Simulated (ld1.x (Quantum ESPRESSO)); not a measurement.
## PBE PAW dataset for holmium, scalar-relativistic all-electron reference.

The input file (ld1.x (Quantum ESPRESSO) 7.5):

```
&input
   title='Ho', zed=67., rel=1, dft='PBE', iswitch=3,
   config='[Xe] 4f11 5d0 6s0 6p0',
   nld=4, rlderiv=2.60, eminld=-7.0, emaxld=5.0, deld=0.02
 /
 &inputp
   pseudotype=3, lpaw=.true., tm=.true., lloc=-1, rcloc=1.35,
   nlcc=.true., new_core_ps=.true., rcore=1.40,
   which_augfun='BESSEL', rmatch_augfun=1.20,
   file_pseudopw='Ho.UPF', file_wfcaegen='ae.wfc', file_wfcncgen='nc.wfc', file_beta='beta', file_chi='chi', file_wfcusgen='us.wfc'
 /
8
5S  1  0   2.00   0.00  1.95  2.40  0.0
6S  2  0   0.00   0.00  1.95  2.40  0.0
5P  2  1   6.00   0.00  1.95  2.25  0.0
6P  3  1   0.00   0.00  1.95  2.25  0.0
5D  3  2   0.00   0.00  1.65  2.05  0.0
5D  3  2   0.00   0.75  1.65  2.05  0.0
4F  4  3  11.00   0.00  1.35  1.45  0.0
4F  4  3   0.00  -0.45  1.35  1.45  0.0
 &test
   configts(1)='4f11 5s2 5p6 5d0 6s0 6p0'
 /
```

Command:

```bash
ld1.x < Ho.in > Ho.out
```

The program printed (shortened: banner, matrices, multipoles, cross overlaps and the repeated all-electron block are left out):

```
[... start of the log left out ...]
     s(5P/5P) =  1.000000  <r> =   1.5096  <r2> =    2.5919  r(max) =   1.2941
     s(4D/4D) =  1.000000  <r> =   0.5966  <r2> =    0.4133  r(max) =   0.5261
     s(4F/4F) =  1.000000  <r> =   0.8426  <r2> =    0.9677  r(max) =   0.5261
     s(5D/5D) =  1.000000  <r> =   2.4556  <r2> =    7.0919  r(max) =   1.9066
     s(6S/6S) =  1.000000  <r> =   3.3418  <r2> =   12.4774  r(max) =   3.0277
     s(6P/6P) =  1.000000  <r> =   4.1255  <r2> =   19.0663  r(max) =   3.6981

     ------------------------ End of All-electron run ------------------------

     --------------------- Generating PAW atomic setup --------------------

      Generating local potential from pseudized AE potential:
      Matching radius rcloc =   1.3500

      Local pseudo, rcloc= 1.344 Estimated cut-off energy=    13.42 Ry

      Computing core charge for nlcc:

       r > 1.41 : true rho core
      Core charge pseudized with two Bessel functions
      Integrated core pseudo-charge :   3.08
      Wfc-us  5S rcutus= 2.388  Estimated cut-off energy=    10.04 Ry
      Wfc-us  6S rcutus= 2.388  Estimated cut-off energy=    20.61 Ry
      Wfc-us  5P rcutus= 2.271  Estimated cut-off energy=    16.39 Ry
      Wfc-us  6P rcutus= 2.271  Estimated cut-off energy=    30.21 Ry
      Wfc-us  5D rcutus= 2.055  Estimated cut-off energy=    26.45 Ry
      Wfc-us  5D rcutus= 2.055  Estimated cut-off energy=    32.21 Ry
      Wfc-us  4F rcutus= 1.448  Estimated cut-off energy=    76.00 Ry
           3        1266        1265   99.018567257878956

 %%%%%%%%%%%%%%%%%%%%%%%%%%%%%%%%%%%%%%%%%%%%%%%%%%%%%%%%%%%%%%%%%%%%%%%%%%%%%%
     Error in routine compute_chi (1):
     n is too large
 %%%%%%%%%%%%%%%%%%%%%%%%%%%%%%%%%%%%%%%%%%%%%%%%%%%%%%%%%%%%%%%%%%%%%%%%%%%%%%

     stopping ...
```

The run stopped because near the origin the numerical χ = (ε − T − V_loc)φ did not join its small-r series within 0.05 bohr.

The run took about 0.15 s on one core of a shared server CPU.
